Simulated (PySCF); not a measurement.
Match the calculated data to a structure.

All candidates are C6H10Cl2OSi.

- 13C NMR: chemical shifts (computed TMS as zero) by class: 212.0 (1 C), 151.3 (1 C), 124.6 (1 C), 90.8 (1 C), 62.5 (1 C), 27.6 (1 C) ppm [GIAO PBE0/pcSseg-1]
- Dipole: 2.63 D [PBE0/pcSseg-1]
- Rotational structure: rotational constants A, B, C: 0.915, 0.706, 0.623 GHz [GFN2-xTB]
- NMR, other nuclei: isotropic shieldings of nuclei other than C and H, by class: -354 (1 O), 430 (1 Si), 678 (1 Cl), 728 (1 Cl) ppm [GIAO PBE0/pcSseg-1]
- 1H NMR: chemical shifts (computed TMS as zero) by class: 9.97 (1 H), 7.17 (1 H), 6.35 (1 H), 5.95 (1 H), 5.67 (1 H), 3.79 (3 H), 1.64 (1 H), 0.93 (1 H) ppm [GIAO PBE0/pcSseg-1]

Electronic properties: PySCF, gas phase, density fitting. Levels stand in brackets. The structure is a single GFN2-xTB conformer in the gas phase; no vibrational or solvent corrections. GFN2-xTB frequencies show an imaginary mode (53i cm⁻¹), so this geometry is no minimum at that level. NMR classes are plain means over equivalent atoms (diastereotopic ones count apart unless rotation or inversion swaps them), as if these changed places fast.

Problem. Which candidate is it?
A. `CC(=O)[C@@H]1C[C@]1([SiH3])C(Cl)Cl`
B. `C=C[C@](C=O)(C[SiH3])C(Cl)Cl`
C. `O=C(/C=C\C(Cl)Cl)CC[SiH3]`

Solution. B. It is `C=C[C@](C=O)(C[SiH3])C(Cl)Cl`. Numbering: `[CH2:1]=[CH:2][C@:3]([CH:4]=[O:5])([CH2:6][SiH3:7])[CH:8]([Cl:9])[Cl:10]`. Its formula, C6H10Cl2OSi, gives 2 degrees of unsaturation: 0 rings and 2 π bonds in the structure found. 6 carbons fall into 6 classes; from least to most shielded: aldehyde carbon [C4] (212.0 ppm), alkene CH carbon [C2] (151.3 ppm), terminal =CH2 carbon [C1] (124.6 ppm), CHCl2 carbon [C8] (90.8 ppm), sp3 carbon next to a carbonyl [C3] (62.5 ppm), sp3 carbon bound to silicon [C6] (27.6 ppm). Hydrogen classes from least to most shielded: 1 H on an aldehyde carbon, C4 (9.97 ppm), 1 H on an alkene CH carbon, C2 (7.17 ppm), 1 H on a CHCl2 carbon, C8 (6.35 ppm), 1 H on a terminal =CH2 carbon, C1 (5.95 ppm), 1 H on a terminal =CH2 carbon, C1 (5.67 ppm), 3 H on an SiH3 silicon, Si7 (3.79 ppm), 1 H on an sp3 carbon bound to silicon, C6 (1.64 ppm), 1 H on an sp3 carbon bound to silicon, C6 (0.93 ppm). The other shieldings belong to: -354 ppm, aldehyde oxygen [O5]; 430 ppm, SiH3 silicon [Si7]; 678 ppm, alkyl chlorine [Cl10]; 728 ppm, alkyl chlorine [Cl9]. The optimised geometry has point group C1 and is an asymmetric top. NMR values of atoms bound to several Cl lack the spin–orbit term that these neighbours bring.

The others, at the same levels:
- `O=C(/C=C\C(Cl)Cl)CC[SiH3]` fails: its computed 13C shifts are 211.8 (1 C), 153.0 (1 C), 128.3 (1 C), 78.5 (1 C), 45.0 (1 C), 4.3 (1 C) ppm, 1H shifts are 8.35 (1 H), 6.33 (1 H), 6.12 (1 H), 4.15 (3 H), 2.77 (2 H), 0.77 (2 H) ppm and rotational constant A is 1.502 GHz (against 0.915 GHz).
- `CC(=O)[C@@H]1C[C@]1([SiH3])C(Cl)Cl` fails: its computed 13C shifts are 211.9 (1 C), 89.7 (1 C), 36.5 (1 C), 36.3 (1 C), 32.9 (1 C), 24.4 (1 C) ppm, 1H shifts are 6.08 (1 H), 4.17 (3 H), 2.44 (3 H), 2.17 (1 H), 1.82 (1 H), 1.03 (1 H) ppm and rotational constant A is 1.130 GHz (against 0.915 GHz).

Each candidate is one conformer, not necessarily the lowest. The conformers computed, where there is a choice (atom-mapped SMILES and torsion angles):
- `[CH2:1]=[CH:2][C@:3]([CH:4]=[O:5])([CH2:6][SiH3:7])[CH:8]([Cl:9])[Cl:10]`: C1–C2–C3–C4 52°, C2–C3–C4–O5 167°, C2–C3–C6–Si7 -176°, C2–C3–C8–Cl9 64°
- `[O:1]=[C:2](/[CH:3]=[CH:4]\[CH:5]([Cl:6])[Cl:7])[CH2:8][CH2:9][SiH3:10]`: O1–C2–C3–C4 -18°, C3–C4–C5–Cl6 121°, O1–C2–C8–C9 20°, C2–C8–C9–Si10 -46°
- `[CH3:1][C:2](=[O:3])[C@@H:4]1[CH2:5][C@:6]1([SiH3:7])[CH:8]([Cl:9])[Cl:10]`: C1–C2–C4–C5 -163°, C5–C6–C8–Cl9 -141°

Timing: 3 timed runs behind this (PBE0/pcSseg-1 NMR shielding; inputs of 20 atoms) took 1.9 to 2.4 min of wall time each, on one thread of Arm Neoverse N1 or Intel Xeon at 2.5 GHz. The hosts were shared, so the times are rough.
